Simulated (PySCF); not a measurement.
In(NCMe)2H3, C4H9InN2.
SMILES: `[H][In]([H])([H])(<-[N]#CC)<-[N]#CC`

A linear-response calculation (PySCF, def2-SVPD basis, gas phase, vertical, core orbitals frozen in the response) gave these numbers; the functional is withheld.

Orbital energies (eV): HOMO-3 -11.40, HOMO-2 -10.40, HOMO-1 -7.82, HOMO -7.81, LUMO 0.72, LUMO+1 0.85, LUMO+2 1.50.

| state | E (eV) | f | main configurations (H = HOMO, L = LUMO) |
| --- | --- | --- | --- |
| S1 | 6.48 | 0.113 | H-1/H→L (72%), H-1/H→L+6 (26%) |
| S2 | 6.49 | 0.113 | H-1/H→L (≥72%), H-1/H→L+6 (≥25%) |
| S3 | 6.69 | 0.0000 | H-1/H→L+1 (≥65%), H-1/H→L+7 (≥18%) |
| S4 | 6.71 | 0.0002 | H-1/H→L+1 (≥66%), H-1/H→L+7 (≥19%) |
| S5 | 6.85 | 0.0000 | H-1/H→L+2 (≥57%), H-1/H→L+3 (≥25%) |
| S6 | 6.86 | 0.0001 | H-1/H→L+5 (≥41%), H-1/H→L+4 (≥38%) |
| S7 | 6.86 | 0.0002 | H-1/H→L+2 (≥40%), H-1/H→L+3 (≥40%) |
| S8 | 6.87 | 0.0001 | H-1/H→L+3 (≥56%), H-1/H→L+2 (≥23%) |

Triplets, Tamm–Dancoff:

| state | E (eV) | λ (nm) | main configurations (H = HOMO, L = LUMO) |
| --- | --- | --- | --- |
| T1 | 6.12 | 202.7 | H-1/H→L+6 (≥41%), H-1/H→L (≥30%), H-1/H→L+20 (≥12%) |
| T2 | 6.13 | 202.4 | H-1/H→L+6 (≥42%), H-1/H→L (≥30%), H-1/H→L+20 (≥12%) |
| T3 | 6.26 | 198.2 | H-6→L+3 (17%), H-5→L+2 (17%), H-4→L+4 (15%) |
| T4 | 6.26 | 198.0 | H-4→L+3 (17%), H-3→L+2 (17%), H-6→L+4 (14%) |

Vertical ionisation energy by ΔSCF with the same functional: 8.67 eV. Mean static polarisability: 107.6 au.

Orbitals of the list HOMO-3 to LUMO+2 that lie within 0.01 eV of each other are written together with a slash and their weights summed (≥ marks a lower bound); for degenerate orbitals outside that list single weights are arbitrary.

Question: Name the functional.
A. PBE
B. B3LYP
C. HF
D. CAM-B3LYP

Answer: D. CAM-B3LYP is range-separated, 19% exact exchange at short range and 65% at long range (ω = 0.33 bohr⁻¹). In this run −ε(HOMO) = 7.81 eV differs from the ΔSCF value by -0.85 eV, and S1 differs from the orbital gap of 8.53 eV by -2.05 eV. The ratio −ε(HOMO)/IP is 0.90. Usual ranges for neutral molecules in this basis: 0.85 to 0.93 with CAM-B3LYP, 0.5 to 0.7 with PBE, 0.67 to 0.83 with B3LYP; with Hartree–Fock the ratio is 1 or more (Koopmans' value less the relaxation energy is the ΔSCF value). The other options: PBE, a GGA without exact exchange; HF, time-dependent Hartree–Fock, 100% exact exchange; B3LYP, a global hybrid with 20% exact exchange.

The calculation used TDDFT CAM-B3LYP/def2-SVPD, vertical, gas phase, core orbitals frozen in the response, def2 core potentials past Kr (PySCF 2.14.0, density-fitted response routines). Geometry: PBE0-D3(BJ)/def2-SVP; no solvent, vibrations or thermal averaging. Spin–orbit coupling is left out.

The TDDFT CAM-B3LYP/def2-SVPD run behind this (16 atoms in its input) took 5.4 min on one thread of AMD EPYC, with a peak memory of 1.3 GiB. The host was shared with other jobs.
